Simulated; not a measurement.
Results of a calculation; reference values are marked as such.
Ar2+, 16 electrons, occupied as [Ne] 3s2 3p4. Level of theory: non-relativistic Kohn-Sham, PBE, spin-polarised, spherical densities, point nucleus; open shells are filled with parallel spins first (a radial shooting solver on a logarithmic mesh with Libxc functionals).

Radial electron density D(r) = 4 pi r^2 rho(r):

| r (bohr) | D(r) (e/bohr) | spin D(r) |
|---|---|---|
| 0.003161 | 0.4312 | -0.0000119 |
| 0.00405 | 0.6858 | -0.0000181 |
| 0.00519 | 1.081 | -0.0000265 |
| 0.006704 | 1.708 | -0.0000361 |
| 0.008591 | 2.620 | -0.0000406 |
| 0.0111 | 3.995 | -0.0000209 |
| 0.01422 | 5.864 | 0.0000731 |
| 0.01822 | 8.341 | 0.000370 |
| 0.02354 | 11.51 | 0.00122 |
| 0.03017 | 14.92 | 0.00329 |
| 0.03897 | 18.23 | 0.00835 |
| 0.04994 | 20.41 | 0.0192 |
| 0.06399 | 20.76 | 0.0411 |
| 0.08266 | 18.99 | 0.0835 |
| 0.1059 | 16.23 | 0.152 |
| 0.1368 | 14.49 | 0.250 |
| 0.1753 | 15.63 | 0.348 |
| 0.2247 | 18.89 | 0.394 |
| 0.2903 | 21.04 | 0.318 |
| 0.3719 | 18.68 | 0.131 |
| 0.4805 | 12.27 | -0.00866 |
| 0.6157 | 6.451 | 0.170 |
| 0.789 | 4.307 | 0.747 |
| 1.019 | 4.882 | 1.43 |
| 1.306 | 4.911 | 1.60 |
| 1.687 | 3.245 | 1.12 |
| 2.162 | 1.366 | 0.488 |
| 2.77 | 0.3508 | 0.127 |
| 3.579 | 0.04694 | 0.0167 |
| 4.586 | 0.003155 | 0.00105 |

D(r) has 3 maxima, at r = 0.0591, 0.293, 1.17 bohr, and minima at 0.141, 0.808 bohr, inside which lie 2.17, 10.36 electrons.

The calculation behind this needed 0.11 s of wall time on one thread (processor not recorded).
